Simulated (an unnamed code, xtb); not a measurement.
PBE against B3LYP (VWN5) for AlBr3, multiplicity 1. Each level is taken at its own relaxed geometries (xtb for GFN2-xTB; the unnamed code for the rest; where no basis is named, def2-TZVP; DFT functionals carry a dispersion term only where D3 is named).

The structure compared is the lowest at B3LYP (VWN5) among those that both levels reach and that pass the checks made (modes over 15 cm⁻¹, clear bonding, no singlet with degenerate open orbitals and, where defined, T1 under 0.022 for singlets or 0.03 for open shells and <S²> within 0.1 of the pure value). Its geometry at PBE:

```xyz
4

Al     0.0000     0.0000    -0.0002
Br     2.2476     0.0000     0.0001
Br    -1.1238     1.9464     0.0001
Br    -1.1238    -1.9464     0.0001
```
Charge 0, spin multiplicity 1.

```
quantity                               GFN2-xTB    PBE  B3LYP (VWN5)
-------------------------------------  --------  -----  ------------
mean Br–Al bond (Å)                       2.245  2.248             …
highest mode (cm⁻¹)                         546    490             …
harmonic zero-point energy (kcal/mol)      2.36   2.20             …
```

Question: Estimate the withheld B3LYP (VWN5) values from the levels shown.

Answer: 
- mean Br–Al bond (Å), B3LYP (VWN5): 2.243
- highest mode (cm⁻¹), B3LYP (VWN5): 495
- harmonic zero-point energy (kcal/mol), B3LYP (VWN5): 2.24

PBE − B3LYP (VWN5): mean Br–Al bond (Å) +0.004; highest mode (cm⁻¹) -5; harmonic zero-point energy (kcal/mol) -0.04.

The ab initio and DFT runs are restricted. Only some starts were tried; other isomers or loose complexes may lie lower. Modes are matched by rank, not by symmetry. 

B3LYP (VWN5) is itself an approximate functional, so these are differences between two approximations. Differences are taken before rounding.
Bonds are judged by distance (1.2 times the sum of covalent radii, 1.32 for bridging hydrogen, 1.5 where pieces are held stiffly; atoms across a flat four-ring of two O, N, S or halogen bridges, and doubly bridged s-block atoms, are not joined).
